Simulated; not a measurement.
Reactions of CH$_{3}$Cl$_{3}$SSi, SMILES `CS[Si](Cl)(Cl)Cl`.

Computed with an electronic-structure code on PBE0-D4/def2-TZVP structures; ΔE is electronic, products minus reactants. CCSD(T)/CBS adds triple-zeta CCSD(T) − MP2 to the extrapolated MP2 energy (def2 sets, frozen cores). This one scheme is used for every species. DFT in def2-TZVPP. Open shells (•) are unrestricted, without spin–orbit coupling. Elements past krypton have def2 core potentials. For Sb outer-core shells are correlated without core-valence functions, which leaves a few kJ/mol of doubt a bond. One conformer a species, not always the lowest.

```json
{"reaction": "`CS[Si](Cl)(Cl)Cl` → `[CH2]` (triplet) + `S[Si](Cl)(Cl)Cl`", "PBE-D4 (kcal/mol)": "105.1", "HF/CBS(def2) (kcal/mol)": "66.6", "B2PLYP (kcal/mol)": "100.3"}
{"reaction": "`CS[Si](Cl)(Cl)Cl` + H₂ → `CS[SiH](Cl)Cl` + HCl", "PBE-D4 (kcal/mol)": "18.5", "HF/CBS(def2) (kcal/mol)": "12.3", "B2PLYP (kcal/mol)": "16.5"}
{"reaction": "`CS[Si](Cl)(Cl)Cl` + H₂ → `Cl[SiH](Cl)Cl` + CH₃SH", "PBE-D4 (kcal/mol)": "12.9", "HF/CBS(def2) (kcal/mol)": "1.2", "B2PLYP (kcal/mol)": "8.3"}
{"reaction": "`CS[Si](Cl)(Cl)Cl` + `O[SiH3]` → `[SiH3]O[Si](Cl)(Cl)Cl` + CH₃SH", "PBE-D4 (kcal/mol)": "-10.5", "HF/CBS(def2) (kcal/mol)": "-23.0", "B2PLYP (kcal/mol)": "-16.1"}
{"reaction": "`CS[Si](Cl)(Cl)Cl` + `C#CS` → `C#CSC` + `S[Si](Cl)(Cl)Cl`", "PBE-D4 (kcal/mol)": "-1.8", "HF/CBS(def2) (kcal/mol)": "-2.7", "B2PLYP (kcal/mol)": "-2.4"}
{"reaction": "`CS[Si](Cl)(Cl)Cl` + `CC(C)N` → `CC(C)N[Si](Cl)(Cl)Cl` + CH₃SH", "PBE-D4 (kcal/mol)": "-0.3", "HF/CBS(def2) (kcal/mol)": "-6.3", "B2PLYP (kcal/mol)": "-3.0"}
{"reaction": "`CS[Si](Cl)(Cl)Cl` + CH₃SH → `CS[Si](Cl)(Cl)SC` + HCl", "PBE-D4 (kcal/mol)": "5.0", "HF/CBS(def2) (kcal/mol)": "10.8", "B2PLYP (kcal/mol)": "7.6"}
{"reaction": "`CS[Si](Cl)(Cl)Cl` + SiH₄ → `Cl[SiH](Cl)Cl` + `CS[SiH3]`", "PBE-D4 (kcal/mol)": "3.5", "HF/CBS(def2) (kcal/mol)": "-1.1", "B2PLYP (kcal/mol)": "1.7"}
{"reaction": "`CS[Si](Cl)(Cl)Cl` + `[F][SbH][SiH3]` → `CS[Si](F)(Cl)Cl` + `[SiH3][SbH][Cl]`", "PBE-D4 (kcal/mol)": "-18.1", "HF/CBS(def2) (kcal/mol)": "-24.2", "B2PLYP (kcal/mol)": "-21.0"}
{"reaction": "`CS[Si](Cl)(Cl)Cl` → `[CH3]`• + `[S][Si](Cl)(Cl)Cl`•", "PBE-D4 (kcal/mol)": "81.3", "HF/CBS(def2) (kcal/mol)": "46.9", "B2PLYP (kcal/mol)": "76.3"}
```

(1) Give the CCSD(T)/CBS values in the same order. (Best estimate.)

Largest T1 diagnostic: 0.014, for `[F][SbH][SiH3]`.

## Answers

(1) Computed: 103.0, 17.8, 11.0, -14.9, -1.7, -2.7, 6.0, 2.6, -20.8, 81.5 kcal/mol.

Wall-clock times of runs on species here (2 to 16 atoms): PBE-D4/def2-TZVPP single point (22 runs), 0.1 to 12 s each on 2 to 4 threads, plus one NVIDIA H100 GPU for 3 of the runs; PBE0-D4/def2-TZVPP single point (22 runs), 0.05 to 9.5 s each on 2 to 4 threads, plus one NVIDIA H100 GPU for 3 of the runs; CCSD(T)/def2-TZVPP single point (22 runs), 0.1 s to 5.3 min each on 2 to 4 threads, plus one NVIDIA H100 GPU for 4 of the runs; PBE0-D4/def2-TZVP vibrational analysis (21 runs), 0.15 s to 8.4 min each on 2 to 4 threads, plus one NVIDIA H100 GPU for 2 of the runs. They ran on various AMD EPYC, Arm Neoverse and Intel Xeon processors (where recorded). Some hosts and some GPUs were shared, and the program was a development build.
